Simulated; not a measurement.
Cl3+, configuration [He] 2s2 2p5.5 3s2 3p2 3d0.5 (fractional occupations, a model configuration). Calculated with a radial shooting solver on a logarithmic mesh with Libxc functionals: Dirac Kohn-Sham, BLYP, spin-unpolarised, spherical densities, point nucleus; open shells fill j = l - 1/2 first.

X-ray form factor f0, the Fourier transform of the density (f0(0) = 14):

sin(theta)/lambda (1/angstrom)  f0 (electrons)
0.05                                    13.773
0.1                                     13.146
0.15                                    12.251
0.2                                     11.245
0.25                                    10.260
0.3                                      9.376
0.4                                      8.004
0.5                                      7.056
0.6                                      6.325
0.8                                      5.055
1                                        3.925
1.25                                     2.845
1.5                                      2.155
2                                        1.506

Timing: the run behind this took 0.07 s of wall time on one thread (processor not recorded).
